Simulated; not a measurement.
`Cc1ccc(-c2ccccc2)cc1` + `BN[SiH2]Cl` → `BN([SiH2]Cl)c1ccccc1` + `Cc1ccccc1`  (substitution at a C–C bond)

Gas-phase electronic energies from the program, PBE0-D4/def2-TZVP geometries. CCSD(T)/CBS is the MP2 limit (def2-TZVPP, def2-QZVPP) plus CCSD(T) − MP2 in def2-TZVPP, frozen cores. DFT in def2-TZVPP. Each species was taken in one conformer, which may not be the lowest.

| species | LC-ωPBE energy (Eh) |
| --- | --- |
| `Cc1ccc(-c2ccccc2)cc1` | -502.42067 |
| `BN[SiH2]Cl` | -832.19097 |
| `BN([SiH2]Cl)c1ccccc1` | -1063.13406 |
| `Cc1ccccc1` | -271.46199 |

Problem. Work out ΔE.

Solution. ΔE = (-1063.13406) + (-271.46199) − (-502.42067) − (-832.19097) = 0.01559 Eh = +40.9 kJ/mol. CCSD(T)/CBS gives +41.5 kJ/mol.

Largest T1 diagnostic among the species: 0.011.

Leaving LDA and LC-ωPBE aside and taking each functional with its dispersion term where it has one, the values, not all of them listed here, spread over 7.8 kJ/mol, from BLYP-D4 to B97M-V. The D4 term adds −4.6 kJ/mol with B3LYP and −2.5 kJ/mol with PBE0; it sums over pairs of atoms, weighted by their polarisabilities, and B3LYP, whose exchange is more repulsive, gets the larger term.

B3LYP here is the variant with VWN-RPA as its local correlation; programs differ in this.

Wall times of runs on species here: PBE0-D4/def2-TZVP vibrational analysis (2 runs), 60 s to 3.3 min each. They ran on 2 threads of AMD EPYC 7R13 (where recorded), plus one NVIDIA H100 GPU for one of the runs. Some shared hosts and GPUs; development build.
